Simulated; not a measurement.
Zn4+, configuration [Ar] 3d8.

Method: Dirac Kohn-Sham, exchange-only B88, spin-unpolarised, spherical densities, finite nucleus; open shells fill j = l - 1/2 first; Fermi nuclear charge, rms radius 3.9283 fm; computed with a radial shooting solver on a logarithmic mesh with Libxc functionals.

Energy parts (Ry):
total: -3580.73827
kinetic: 3650.01815
electron-nucleus: -8517.20693
Hartree: 1423.82820
exchange: -137.37770

Orbitals (lengths in bohr, moments of r in powers of bohr; <r^-3> diverges for s and p1/2):
orbital,occ.,eigenvalue (Ry),<1/r>,<r^2>,<r^-3>
1s1/2,2,-704.9951,30.23,0.003405,-
2s1/2,2,-90.03288,6.620,0.06031,-
2p1/2,2,-79.88618,6.579,0.04716,-
2p3/2,4,-78.13047,6.421,0.04868,769.8
3s1/2,2,-14.19605,2.123,0.5208,-
3p1/2,2,-10.96139,2.001,0.5606,-
3p3/2,4,-10.72653,1.964,0.5763,103.8
3d3/2,4,-5.30907,1.668,0.7486,11.45
3d5/2,4,-5.27753,1.659,0.7562,11.18
4s1/2,0,-3.57869,0.7132,3.914,-
4p1/2,0,-2.84756,0.6286,4.972,-
4p3/2,0,-2.81978,0.6218,5.067,12.38

The highest occupied level is 3d5/2 at -71.804 eV. The density falls to 0.001 e/bohr^3 at r = 2.42 bohr. Summed over all electrons, <r^2> = 10.90 bohr^2, which gives a Langevin (diamagnetic) susceptibility term of -8.64 x 10^-6 cm^3/mol. The electron density at the nucleus is 2.508e+04 e/bohr^3.

The run behind this took 0.13 s (wall time) on one thread (processor not recorded).
